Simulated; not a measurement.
Start from `OB(O)CF` and change one element to get `[OH][Ga]([OH])[CH2]F`.

PBE0-D4/def2-TZVP geometries, multiplicity 1. Each molecule was computed in one conformer, which needn't be the lowest.

Scalar relativity is left out up to krypton.

| property | `OB(O)CF` |
| --- | --- |
| HOMO energy (PBE/def2-TZVPP) / eV | -7.10 |
| size of the dipole moment (B3LYP/def2-TZVPP) / D | 3.71 |
| LUMO energy (B3LYP/def2-TZVPP) / eV | -0.27 |
| HOMO–LUMO gap (B3LYP/def2-TZVPP) / eV | 8.33 |
| LUMO energy (ωB97M-V/def2-TZVPP) / eV | 1.51 |
| size of the dipole moment (PBE/def2-TZVPP) / D | 3.58 |

(1) What does the change do to each property? (Best estimate.)

## Answers

(1) The program gave:
| property | `[OH][Ga]([OH])[CH2]F` | shift |
| --- | --- | --- |
| HOMO energy (PBE/def2-TZVPP) / eV | -6.92 | 0.18 |
| size of the dipole moment (B3LYP/def2-TZVPP) / D | 0.68 | -3.03 |
| LUMO energy (B3LYP/def2-TZVPP) / eV | -0.74 | -0.47 |
| HOMO–LUMO gap (B3LYP/def2-TZVPP) / eV | 7.44 | -0.89 |
| LUMO energy (ωB97M-V/def2-TZVPP) / eV | 1.32 | -0.19 |
| size of the dipole moment (PBE/def2-TZVPP) / D | 0.63 | -2.95 |

With PBE0 the HOMO rises by 0.44 eV and the LUMO falls by 0.50 eV, so the gap narrows by about 0.94 eV. PBE moves the HOMO by 0.18 eV and ωB97M-V by 0.55 eV. Dipoles are sizes alone; their direction can turn.

B3LYP here is the variant with VWN-RPA as its local correlation; programs differ in this.

Positive LUMOs are unbound, so they and the gaps depend on the basis.

Wall times of runs on species here (9 atoms): PBE0-D4/def2-TZVPP single point (2 runs), 2.4 to 3.3 s each on 2 to 4 threads; wB97M-V/def2-TZVPP single point (2 runs), 9 to 12 s each on 2 to 4 threads; PBE0-D4/def2-TZVP relaxation (2 runs), 20 to 29 s each on 2 to 4 threads; PBE0-D4/def2-TZVP vibrational analysis, 2.3 min on 2 threads. They ran on Arm Neoverse V1 or Arm Neoverse V2. The hosts were shared, so the times are rough. The program was a development build.
